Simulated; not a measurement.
`BC([SiH3])=S` + CH₃NH₂ → `BNC` + `[SiH3]C=S` at 400 K and 1 bar (ligand exchange at a B–C bond).

Isolated molecules relaxed with PBE0-D4/def2-TZVP; ΔE leaves out vibrations. CCSD(T)/CBS adds triple-zeta CCSD(T) − MP2 to the extrapolated MP2 energy (def2 sets, frozen cores). Close contacts that the SMILES don't draw, and that count in the energies: S···B 2.10 Å in `BC([SiH3])=S`.

```tsv
species	CCSD(T)/CBS energy (Eh)	H − E (kJ/mol)	S (J/(mol·K))
`BC([SiH3])=S`	-752.65746	166.9	356.7
CH₃NH₂	-95.75281	185.4	256.0
`BNC`	-121.18426	222.8	289.6
`[SiH3]C=S`	-727.26865	130.0	321.6
```

H − E and S are ideal-gas, rigid-rotor, harmonic terms from PBE0-D4/def2-TZVP. 1 Eh = 2625.50 kJ/mol, R = 8.31446 J/(mol·K).

Task: By hand: ΔE, ΔH, ΔS and ΔG.

Result: ΔE = (-121.18426) + (-727.26865) − (-752.65746) − (-95.75281) = -0.04264 Eh = -112.0 kJ/mol. Δ(H − E) = 222.8 + 130.0 − 166.9 − 185.4 = 0.5, so ΔH = -111.5 kJ/mol. ΔS = 289.6 + 321.6 − 356.7 − 256.0 = -1.5 J/(mol·K). ΔG = -111.5 − 400 × (-1.5)/1000 = -110.9 kJ/mol.

Task: By hand: the equilibrium constant, and the temperature at which ΔG would vanish if ΔH and ΔS stayed fixed.

Result: log₁₀ K = −ΔG/(RT ln 10) = 14.5. ΔG = 0 at ΔH/ΔS = 74333 K, far beyond where these terms or the molecules hold.

The number of gas molecules stays the same, so ΔS is small and ΔH decides. A doubt of 5 kJ/mol in ΔE shifts log₁₀ K by 0.7 here. These are equilibria of isolated gas molecules and say nothing of rates. Largest T1 diagnostic: 0.020 (customary marks: 0.02 for closed shells, 0.045 for open ones).

Wall-clock times of runs on species here (7 to 9 atoms): PBE0-D4/def2-TZVP relaxation (4 runs), 4.4 to 46 s each; PBE0-D4/def2-TZVP vibrational analysis (4 runs), 25 s to 2.5 min each. They ran on 2 to 4 threads of Arm Neoverse V1 or Arm Neoverse V2 (where recorded). Some hosts were shared, so the times are rough. The program was a development build.
